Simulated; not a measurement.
**Cost against result**

Saddle point of CH₇BN₂, closed shell (CH₇BN₂ ([CH3][NH][BH][NH2]) → CH₄BN ([BH][N][CH3]) + NH₃ (still joined by a long B–N bond); bonds formed: N2–H5; bonds broken: N3–H5; bonds weakened to dative contacts: B1–N2), PBE0-D4/def2-TZVP structure:

```xyz
11
angstrom
B 0.0745 -0.8537 0.3214
N 1.6437 -0.8353 0.2691
N -0.1599 0.3950 -0.1451
C -1.3653 1.1235 -0.3864
H 1.2390 0.2600 -0.1343
H -0.5778 -1.7846 0.6931
H 2.1424 -0.8670 1.1506
H 2.0977 -1.4524 -0.3940
H -2.2651 0.5458 -0.1413
H -1.4385 1.4229 -1.4380
H -1.3909 2.0459 0.2049
```

Barriers are electronic and count from the start structure reached by relaxing down the imaginary mode.

Basis: as named in each row; cores frozen in the correlated methods. B3LYP uses VWN-RPA correlation. Extrapolation: Hartree–Fock as exp(−7.88 √X), correlation as X^−2.97.

Times are rough, for one single point on 4 threads of a shared host (Arm Neoverse V1).

The estimate by CCSD(T) at an estimated basis limit (MP2 extrapolated from triple and quadruple zeta, plus CCSD(T) − MP2 in triple zeta) is 242.3 kJ/mol.

| method | basis | time (s) | barrier (kJ/mol) | method less estimate |
| --- | --- | --- | --- | --- |
| HF | STO-3G | under 1 | 344.6 | 102.2 |
| PBE-D4 | STO-3G | under 1 | 206.4 | -35.9 |
| SPW92 | def2-SVP | under 1 | 193.2 | -49.1 |
| B3LYP-D4 | 6-31G | under 1 | 242.6 | 0.2 |
| PBE-D4 | def2-SVP | under 1 | 205.9 | -36.4 |
| PBE0-D4 | def2-SVP | under 1 | 227.5 | -14.9 |
| SPW92 | def2-TZVPP | under 1 | 203.4 | -38.9 |
| PBE-D4 | def2-TZVPP | 1 | 215.4 | -27.0 |
| BLYP-D4 | def2-TZVPP | 1 | 226.8 | -15.5 |
| B3LYP-D4 | def2-TZVPP | 1 | 242.6 | 0.3 |
| BHLYP-D4 | def2-TZVPP | 2 | 266.6 | 24.2 |
| PBE0-D4 | def2-TZVPP | 2 | 235.6 | -6.7 |
| CAM-B3LYP-D4 | def2-TZVPP | 2 | 249.3 | 6.9 |
| CCSD(T) | def2-SVP | 2 | 233.9 | -8.4 |
| r2SCAN0-D4 | def2-TZVPP | 2 | 246.4 | 4.1 |
| wB97M-V | def2-SVP | 2 | 233.3 | -9.1 |
| r2SCAN-D4 | def2-TZVPP | 2 | 233.0 | -9.3 |
| PBE-QIDH | def2-TZVPP | 3 | 244.1 | 1.7 |
| B2PLYP | def2-TZVPP | 3 | 241.8 | -0.6 |
| RPA on PBE | def2-TZVPP | 3 | 236.7 | -5.6 |
| wB97X-V | def2-TZVPP | 4 | 248.7 | 6.3 |
| wB97M-V | def2-TZVPP | 5 | 243.8 | 1.5 |
| B97M-V | def2-TZVPP | 6 | 245.4 | 3.0 |
| MP2 | def2-QZVPP | 13 | 235.5 | -6.8 |
| CCSD(T) | def2-TZVPP | 52 | 240.6 | -1.8 |

All methods are single points on the PBE0-D4 structures.

No T1 diagnostic of these runs exceeds 0.015.

Labels in which every atom is bracketed show which atoms are joined, not bond orders.
